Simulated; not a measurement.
The numbers below are computed, except where a source is named.
Kinetic energies: the exact non-interacting value of the Kohn-Sham orbitals and orbital-free approximations, in hartree. Species: Bi4+ [Xe] 4f14 5d10 6s1; No+ [Rn] 5f14 7s1; Pd5+ [Kr] 4d5; Hs+ [Rn] 5f14 6d5 7s2; Al3+ [Ne]. Level of theory: non-relativistic Kohn-Sham, PBE, spin-polarised, spherical densities, point nucleus (a radial shooting solver on a logarithmic mesh with Libxc functionals). Every spin shell is full or empty, so the densities are truly spherical. Functionals are evaluated on that one density, not self-consistently.

functional,Bi4+,No+,Pd5+,Hs+,Al3+
exact,20091.6,32788.4,4931.39,37552.5,239.918
Thomas-Fermi,19177,31393,4664.0,35984,221.49
TF + vW,26203,42085,6775.8,47996,378.21
TF + vW/9,19957,32581,4898.7,37319,238.90
LC94,20098,32802,4935.6,37569,240.38
APBEK,20103,32807,4938.5,37574,240.68
LKT,23247,37553,5912.7,42895,320.88
PG1,22551,36494,5704.0,41706,306.18
DePristo-Kress,20053,32725,4928.3,37479,240.22
Ernzerhof,19999,32641,4913.4,37386,240.90

Run times: 5 timed runs behind this took 0.13 to 0.43 s of wall time each (median 0.34 s), on one thread (processor not recorded).
